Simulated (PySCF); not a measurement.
ClCrO2, charge +1, singlet, geometry from GFN2-xTB (such geometries of metal compounds can be far from the true shape) (the multiplicity is a formal guess).

The PySCF input:
```python
from pyscf import gto, scf, dft, solvent

mol = gto.Mole()
mol.atom = '''
    Cr    0.310475   -0.011522    0.390683
    O     1.504119   -0.669543   -0.340246
    O    -0.513975   -0.994946    1.253930
    Cl   -0.904267    0.799555   -0.981521
'''
mol.basis = 'def2-svp'
mol.charge = 1
mol.spin = 0
mol.verbose = 4
mol.build()

mf = dft.RKS(mol)
mf.xc = 'b3lyp'
mf = mf.PCM()
mf.with_solvent.method = 'IEF-PCM'
mf.with_solvent.eps = 35.688
mf.with_solvent.vdw_scale = 1.1
mf.kernel()
```

**Question.** What Mulliken (on the basis functions themselves) charges in atom order does B3LYP/def2-SVP, IEF-PCM(acetonitrile) (PySCF) give?

**Answer.** Cr1 1.16, O2 -0.18, O3 -0.18, Cl4 0.20

**Question.** Estimate the nuclear repulsion energy that B3LYP/def2-SVP, IEF-PCM(acetonitrile) returns for this input.

**Answer.** 301.9344 Eh

**Question.** Estimate the number of basis functions that B3LYP/def2-SVP, IEF-PCM(acetonitrile) returns for this input.

**Answer.** 77

**Question.** Predict the HOMO-LUMO gap from B3LYP/def2-SVP, IEF-PCM(acetonitrile).

**Answer.** 3.43 eV

**Question.** Roughly what does it cost on one core?

**Answer.** very roughly 16 core-seconds.
